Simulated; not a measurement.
A set of 12 reactions (hydrogenolysis), with CCSD(T)/CBS values in kJ/mol:

| reaction | ΔE |
| --- | --- |
| `C/[C]([GeH3])=[N]\[Ga]([CH3])[CH3]` + H₂ → `[CH3][GaH][CH3]` + `C[C](=N)[GeH3]` | 21.8 |
| `FB(F)c1ccccc1` + H₂ → `FBF` + `c1ccccc1` | 3.4 |
| `C[SiH2]B(N)F` + H₂ → `C[SiH2]BN` + H–F | 106.5 |
| `S[SiH2][SeH]` + H₂ → `[SiH3][SeH]` + H₂S | 40.5 |
| `OC(O)O` + H₂ → `OCO` + H₂O | -50.5 |
| `OCCCO` + H₂ → `CCCO` + H₂O | -110.3 |
| `CC1(F)C=C1[SiH3]` + H₂ → `CC1(F)C=C1` + SiH₄ | 3.2 |
| `CC1=CC1F` + H₂ → `CC1=CC1` + H–F | -69.1 |
| `C#CC(=C)[SiH3]` + H₂ → `C#CC=C` + SiH₄ | -18.8 |
| `BB(N)[SiH3]` + H₂ → `BBN` + SiH₄ | -29.1 |
| `C[CH2][ZnH]` + H₂ → `[ZnH2]` + `CC` | -47.3 |
| `[F][GeH2][SiH3]` + H₂ → `[SiH3][GeH3]` + H–F | 24.0 |

Gas-phase electronic energies from the program, PBE0-D4/def2-TZVP geometries. CCSD(T)/CBS is the MP2 limit (def2-TZVPP, def2-QZVPP) plus CCSD(T) − MP2 in def2-TZVPP, frozen cores. This one scheme is used for every species. Functionals use def2-TZVPP. B3LYP here is the variant with VWN-RPA as its local correlation; programs differ in this. For Ga, Ge, Se outer-core shells are correlated without core-valence functions, which leaves a few kJ/mol of doubt a bond. Scalar relativity is left out up to krypton. Each species was taken in one conformer, which may not be the lowest.

Q: Give the mean, mean absolute and largest difference (level minus CCSD(T)/CBS, kJ/mol) for: r2SCAN-D4, PBE0-D4, B3LYP-D4, ωB97X-V, ωB97M-V, B2PLYP, PBE, PBE0, B3LYP, HF/def2-TZVPP, MP2/def2-TZVPP, HF/def2-QZVPP, MP2/CBS(def2), CCSD/CBS(def2). (An estimate is asked.)

A: the program gave:
```csv
level,mean,mean absolute,largest
r2SCAN-D4,7.3,7.7,19.0
PBE0-D4,1.5,4.1,9.2
B3LYP-D4,3.3,5.1,14.3
ωB97X-V,1.3,7.5,16.0
ωB97M-V,1.4,6.0,12.3
B2PLYP,-1.2,6.0,9.1
PBE,2.0,5.7,15.8
PBE0,-2.7,5.4,-14.6
B3LYP,-4.0,9.6,-14.2
HF/def2-TZVPP,-15.8,19.0,-38.5
MP2/def2-TZVPP,3.4,4.0,9.3
HF/def2-QZVPP,-15.9,19.4,-38.9
MP2/CBS(def2),3.9,5.2,10.6
CCSD/CBS(def2),-4.4,4.4,-7.4
```

The largest T1 diagnostic in the set is 0.016, for `[ZnH2]` (customary mark 0.02).

CCSD(T)/CBS is a level of theory with its own doubt, and the functionals carry their triple-zeta basis error, so these figures describe this set and don't rank the functionals.

Wall times of runs on species here (2 to 19 atoms): PBE0-D4/def2-TZVPP single point (32 runs), 0.05 to 4.8 s each on 2 to 4 threads, plus one NVIDIA H100 GPU for 2 of the runs; B97M-V/def2-TZVPP single point (28 runs), 0.15 to 15 s each on 2 to 4 threads, plus one NVIDIA H100 GPU for 2 of the runs; PBE0-D4/def2-TZVP relaxation (32 runs), 0.15 to 74 s each on 2 to 4 threads, plus one NVIDIA H100 GPU for 2 of the runs; PBE0-D4/def2-TZVP vibrational analysis (26 runs), 0.15 s to 3.4 min each on 2 to 4 threads, plus one NVIDIA H100 GPU for one of the runs. They ran on various AMD EPYC, Arm Neoverse and Intel Xeon processors (where recorded). Some hosts and some GPUs were shared with other jobs. The program was a development build.
